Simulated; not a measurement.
Results of a calculation; reference values are marked as such.
Ba8+, configuration [Ar] 3d10 4s2 4p5 4d10 5s2 5p1 (not the ground configuration). Code: a radial shooting solver on a logarithmic mesh with Libxc functionals. Model: scalar-relativistic Kohn-Sham, BLYP, spin-polarised, spherical densities, finite nucleus; open shells are filled with parallel spins first (spin-orbit coupling, left out, can overturn this in heavy ions); Fermi nuclear charge, rms radius 4.8378 fm.

Normalised radial functions P(r) = r R(r), r in bohr:

| r | 4d down |
|---|---|
| 0.001351 | 0.0000 |
| 0.001773 | 0.0000 |
| 0.002346 | 0.0000 |
| 0.003079 | 0.0001 |
| 0.004042 | 0.0002 |
| 0.005305 | 0.0005 |
| 0.006963 | 0.0010 |
| 0.00914 | 0.0021 |
| 0.01209 | 0.0044 |
| 0.01587 | 0.0092 |
| 0.02083 | 0.0186 |
| 0.02735 | 0.0368 |
| 0.0359 | 0.0706 |
| 0.04712 | 0.1296 |
| 0.06185 | 0.2248 |
| 0.08183 | 0.3665 |
| 0.1074 | 0.5330 |
| 0.141 | 0.6770 |
| 0.1851 | 0.7035 |
| 0.2429 | 0.5021 |
| 0.3188 | 0.0290 |
| 0.4218 | -0.6192 |
| 0.5537 | -1.1276 |
| 0.7268 | -1.2564 |
| 0.954 | -0.9885 |
| 1.252 | -0.5559 |
| 1.644 | -0.2133 |
| 2.175 | -0.0484 |
| 2.854 | -0.0062 |
| 3.747 | -0.0003 |
| 4.918 | 0.0000 |

4d down: eigenvalue -200.80 eV, 1 radial node at r = 0.323 bohr, <r> = 0.774 bohr, 90 % of the charge inside 1.16 bohr.

Timing: the calculation behind this took 0.31 s on one thread (processor not recorded).
